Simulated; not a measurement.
PBE against PBE0 for In(Me)2(HMDS), multiplicity 1. Each level is taken at its own relaxed geometries (where no basis is named, def2-SVP with def2 ECPs; DFT functionals carry a dispersion term only where D3 is named).

The structure compared is the lowest at PBE0 among those that both levels reach and that pass the checks made (modes over 15 cm⁻¹, clear bonding, no singlet with degenerate open orbitals and, where defined, T1 under 0.022 for singlets or 0.03 for open shells and <S²> within 0.1 of the pure value). Its geometry at PBE0:

```xyz
36

In     0.1757     1.8153     1.0983
C     -1.3895     3.2754     0.7779
H     -0.9539     4.2037     0.3777
H     -1.8898     3.5186     1.7274
H     -2.1343     2.8960     0.0647
C      1.8975     1.9785     2.3997
H      2.5148     1.0713     2.3424
H      1.5641     2.1174     3.4395
H      2.5094     2.8499     2.1216
N      0.0025     0.0210     0.0138
Si    -1.5250    -0.8169     0.1034
C     -2.4351    -0.2609     1.6695
C     -2.6396    -0.4470    -1.3748
C     -1.2971    -2.6873     0.2307
Si     1.3980    -0.4956    -0.8965
C      2.4207    -1.7904     0.0210
C      0.9201    -1.1935    -2.5851
C      2.5111     1.0050    -1.2115
H     -2.6833     0.8137     1.6576
H     -3.3894    -0.8032     1.7720
H     -1.8432    -0.4735     2.5759
H     -2.8312     0.6348    -1.4605
H     -2.1721    -0.7763    -2.3161
H     -3.6127    -0.9570    -1.2847
H     -0.7924    -3.1097    -0.6522
H     -2.2757    -3.1868     0.3204
H     -0.6999    -2.9515     1.1178
H      3.3163    -2.0788    -0.5534
H      2.7547    -1.4057     0.9981
H      1.8318    -2.7023     0.2076
H      0.2865    -2.0906    -2.5045
H      0.3702    -0.4459    -3.1785
H      1.8223    -1.4778    -3.1511
H      3.3836     0.7147    -1.8196
H      2.9080     1.4423    -0.2800
H      1.9768     1.7933    -1.7685
```
Charge 0, spin multiplicity 1.

```json
[
 {"quantity": "mean C–H bond (Å)", "PBE": "1.109", "PBE0": "1.102", "PBE − PBE0": "+0.008"},
 {"quantity": "mean C–In bond (Å)", "PBE": "2.186", "PBE0": "2.164", "PBE − PBE0": "+0.021"},
 {"quantity": "mean C–Si bond (Å)", "PBE": "1.902", "PBE0": "1.890", "PBE − PBE0": "+0.012"},
 {"quantity": "mean N–In bond (Å)", "PBE": "2.126", "PBE0": "2.104", "PBE − PBE0": "+0.023"},
 {"quantity": "mean N–Si bond (Å)", "PBE": "1.762", "PBE0": "1.744", "PBE − PBE0": "+0.017"},
 {"quantity": "highest mode (cm⁻¹)", "PBE": "3106", "PBE0": "3189", "PBE − PBE0": "-83"},
 {"quantity": "harmonic zero-point energy (kcal/mol)", "PBE": "181.82", "PBE0": "187.49", "PBE − PBE0": "-5.67"}
]
```

The ab initio and DFT runs are restricted. PBE started from a stationary point reached with GFN2-xTB; PBE0 started from a stationary point reached with GFN2-xTB. Only some starts were tried; other isomers or loose complexes may lie lower. Modes are matched by rank, not by symmetry. 

PBE0 is itself an approximate functional, so these are differences between two approximations. Differences are taken before rounding.
Bonds are judged by distance (1.2 times the sum of covalent radii, 1.32 for bridging hydrogen, 1.5 where pieces are held stiffly; atoms across a flat four-ring of two O, N, S or halogen bridges, and doubly bridged s-block atoms, are not joined).
